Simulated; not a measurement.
All-electron atom: As+ in [Ar] 3d10 4s2 4p1 4d1 (not the ground configuration). Method: Dirac Kohn-Sham, BLYP, spin-unpolarised, spherical densities, point nucleus; open shells are shared between the two j in proportion to 2j + 1; computed with a radial shooting solver on a logarithmic mesh with Libxc functionals.

Spin-orbit splittings of the eigenvalues, e(l+1/2) - e(l-1/2), with zeta = 2 splitting/(2l+1) and mean radii in bohr:

2p: occ. 6; splitting (eV) 36.60; zeta (eV) 24.40; <r> j=l-1/2 0.1746; <r> j=l+1/2 0.1783
3p: occ. 6; splitting (eV) 5.035; zeta (eV) 3.357; <r> j=l-1/2 0.6099; <r> j=l+1/2 0.6206
3d: occ. 10; splitting (eV) 0.7319; zeta (eV) 0.2928; <r> j=l-1/2 0.6733; <r> j=l+1/2 0.6780
4p: occ. 1; splitting (eV) 0.3796; zeta (eV) 0.2531; <r> j=l-1/2 2.193; <r> j=l+1/2 2.228
4d: occ. 1; splitting (eV) 0.01642; zeta (eV) 0.006569; <r> j=l-1/2 4.209; <r> j=l+1/2 4.225
5p: occ. 0; splitting (eV) 0.05754; zeta (eV) 0.03836; <r> j=l-1/2 6.103; <r> j=l+1/2 6.171

The run behind this took 0.15 s of wall time on one thread of Arm Neoverse V2. The host was shared with other jobs.
